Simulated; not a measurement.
Input (CCSD(T)/def2-SVPD):

Input:
```yaml
crystal:
  periodic: [false, false, false]
  atoms:
    - {symbol: Be, position_ang: [-0.00000000, -0.00000000, -1.30998949]}
    - {symbol: Be, position_ang: [0.00000000, 0.00000000, 1.30998949]}
basis:
  gaussian:
    orbitals: def2-SVPD
magnetization: {spin_polarized: false}
correlation: {method: ccsd_t, electrons: outside_noble_gas}
output: {forces: true}
```

Output:

```
Functional definition: HF
integrals: 0.00 GiB planned
308 factors; integrals over basis functions are off by at most 1.8e-4 eV
mean field: 0.04 GiB planned
mean field evaluation 1: about -791.7009 eV, gradient 2.2e0 eV
mean field evaluation 2: about -791.7240 eV, gradient 2.4e0 eV
mean field evaluation 4: about -791.8047 eV, gradient 2.8e-1 eV
mean field evaluation 8: about -791.8053 eV, gradient 3.7e-7 eV
mean field evaluation 16: about -791.8055 eV, gradient 4.7e-2 eV
mean field -791.80529766 eV, -29.0983079842 hartree, gradient 4.7e-6 eV, S^2 0.000000; 0 other end points of the search recorded, 0 dependent functions left out; unrestricted orbitals would lower it
2 core orbitals not correlated
reference -791.80529766 eV, -29.0983079842 hartree; 2, 2 occupied and 20, 20 virtual orbitals, 308 factors
densities: 0.05 GiB planned
second order -1.35904978 eV of doubles, -0.00000000 eV of singles
coupled cluster: 0.04 GiB planned
cycle   1  -1.93031422 eV  change   -5.7e-1 eV  update   1.2e-1
cycle   2  -2.44652492 eV  change   -5.2e-1 eV  update   6.5e-2
cycle   3  -2.45221427 eV  change   -5.7e-3 eV  update   1.4e-2
cycle   4  -2.47140202 eV  change   -1.9e-2 eV  update   5.3e-3
cycle   5  -2.47275311 eV  change   -1.4e-3 eV  update   2.7e-3
cycle   6  -2.46702307 eV  change    5.7e-3 eV  update   1.2e-3
cycle   7  -2.46992462 eV  change   -2.9e-3 eV  update   4.4e-4
cycle   8  -2.46967453 eV  change    2.5e-4 eV  update   1.3e-4
cycle   9  -2.46937787 eV  change    3.0e-4 eV  update   4.8e-5
cycle  10  -2.46952568 eV  change   -1.5e-4 eV  update   2.6e-5
cycle  11  -2.46950895 eV  change    1.7e-5 eV  update   9.9e-6
cycle  12  -2.46950559 eV  change    3.4e-6 eV  update   3.5e-6
cycle  13  -2.46950599 eV  change   -4.1e-7 eV  update   1.1e-6
coupled cluster: 0.04 GiB planned
perturbative correction -0.03694485 eV, -0.0013576981 hartree
the calculation of the forces begins
Total energy: -794.31174850 eV, -29.1904183537 hartree
Atom 0 at    -0.000000    -0.000000    -1.309989 Å, force    -0.000000    -0.000000    -0.210620 eV/Å
Atom 1 at     0.000000     0.000000     1.309989 Å, force     0.000000     0.000000     0.210620 eV/Å
Dipole moment:     0.000000     0.000000    -0.000000 e Å
```
